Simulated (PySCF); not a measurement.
Ranking problems on computed properties.

All species are isolated and taken at one optimised geometry, non-relativistic unless stated. Electronic properties by PySCF.

Dipoles, sizes and rotational constants follow the conformer. The torsions of the flexible species, by atom-mapped SMILES:
- `[CH:1]#[C:2][Si@@H:3]1[SiH2:4][CH2:5][C@H:6]1[CH2:7][SiH3:8]`: C5–C6–C7–Si8 -61°
- `[CH3:1][CH2:2][Si:3]([SiH3:4])([SiH3:5])[CH2:6][C:7]#[N:8]`: C1–C2–Si3–Si4 -52°, C2–Si3–C6–C7 176°
- `[CH3:1][C:2](=[O:3])[O:4][SiH2:5][C:6]([CH3:7])=[C:8]([CH3:9])[CH3:10]`: C1–C2–O4–Si5 179°, C2–O4–Si5–C6 72°, O4–Si5–C6–C7 -4°
- `[SiH3:1][SiH2:2][NH:3][Si@H:4]1[CH2:5][NH:6][SiH2:7]1`: Si1–Si2–N3–Si4 -170°, Si2–N3–Si4–C5 177°
- `[CH3:1][SiH:2]([CH3:3])[Si@@H:4]([F:5])[C@@H:6]([F:7])[CH:8]=[O:9]`: C1–Si2–Si4–F5 178°, Si2–Si4–C6–F7 -36°, Si4–C6–C8–O9 64°
- `[CH:1]1=[C:2]([CH:3]2[CH2:4][CH2:5][CH2:6]2)[S:7][SiH2:8]1`: C1–C2–C3–C4 132°
- `[CH:1]#[C:2][C:3]([SiH3:4])([SiH3:5])[SiH2:6][CH:7]=[CH2:8]`: C2–C3–Si6–C7 177°, C3–Si6–C7–C8 102°
- `[CH3:1][C@@H:2]([SiH3:3])[Si:4]([NH2:5])([NH2:6])[CH2:7][SiH3:8]`: C1–C2–Si4–N5 -59°, C2–Si4–C7–Si8 -57°, H–N5–Si4–C2 -54°, H–N5–Si4–C2 170°, H–N6–Si4–C2 72°, H–N6–Si4–C2 -64°

The conformers of `CC#C[C@H]1[SiH2]C[SiH2][SiH2]1` and `O=C(CO[SiH3])C1CCCC1` aren't listed.

Question: Rank by dipole moment, highest first (PBE0/pcSseg-1 at GFN2-xTB geometries).
A. `CC(=O)O[SiH2]C(C)=C(C)C`
B. `S1[SiH2]C=C1C1CCC1`
C. `CC[Si]([SiH3])([SiH3])CC#N`
D. `C#C[Si@@H]1[SiH2]C[C@H]1C[SiH3]`
E. `C[SiH](C)[Si@@H](F)[C@@H](F)C=O`
F. `[SiH3][SiH2]N[Si@H]1CN[SiH2]1`

Answer: C (4.64 D), E (2.57 D), A (1.79 D), B (1.60 D), F (1.08 D), D (0.35 D).

Give the two extremes of that set in atomic units.

`C#C[Si@@H]1[SiH2]C[C@H]1C[SiH3]`: 0.14 au; `CC[Si]([SiH3])([SiH3])CC#N`: 1.82 au.

Question: Rank by HOMO energy, highest first (PBE0/pcSseg-1 at GFN2-xTB geometries).
A. `C#C[Si@@H]1[SiH2]C[C@H]1C[SiH3]`
B. `C#CC([SiH3])([SiH3])[SiH2]C=C`
C. `C1=C(C2CCC2)S[SiH2]1`
D. `CC(=O)O[SiH2]C(C)=C(C)C`
E. `C[C@@H]([SiH3])[Si](N)(N)C[SiH3]`

Answer: C (-6.16 eV), D (-6.85 eV), E (-7.07 eV), A (-7.18 eV), B (-7.33 eV).

Give the two extremes of that set in hartree.

`C#CC([SiH3])([SiH3])[SiH2]C=C`: -0.269 Eh; `C1=C(C2CCC2)S[SiH2]1`: -0.226 Eh.

Question: Rank by smallest rotational constant, lowest first (GFN2-xTB).
A. `C[SiH](C)[Si@@H](F)[C@@H](F)C=O`
B. `CC(=O)O[SiH2]C(C)=C(C)C`
C. `C#CC([SiH3])([SiH3])[SiH2]C=C`
D. `[SiH3][SiH2]N[Si@H]1CN[SiH2]1`

Answer: D (0.434 GHz), B (0.525 GHz), A (0.628 GHz), C (0.805 GHz).

Question: Rank by HOMO–LUMO gap, lowest first (PBE0/pcSseg-1 at GFN2-xTB geometries).
A. `[SiH2](OC(C)=O)C(C)=C(C)C`
B. `CC#C[C@H]1[SiH2]C[SiH2][SiH2]1`
C. `C1=C(C2CCC2)S[SiH2]1`
D. `C[SiH](C)[Si@@H](F)[C@@H](F)C=O`
E. `N[Si](N)([C@H]([SiH3])C)C[SiH3]`
F. `[SiH3][SiH2]N[Si@H]1CN[SiH2]1`
G. `O=C(C1CCCC1)CO[SiH3]`

Answer: C (5.72 eV), F (5.97 eV), D (6.36 eV), B (6.53 eV), G (6.68 eV), A (6.79 eV), E (7.62 eV).

Give the two extremes of that set in kcal/mol.

`C1=C(C2CCC2)S[SiH2]1`: 132 kcal/mol; `C[C@@H]([SiH3])[Si](N)(N)C[SiH3]`: 176 kcal/mol.

Cost: 10 timed runs behind this (PBE0/pcSseg-1 NMR shielding; inputs of 18 to 24 atoms) took 48 s to 2.2 min of wall time each (median 81 s), on one thread of various Arm Neoverse and Intel Xeon processors. The hosts were shared, so the times are rough.
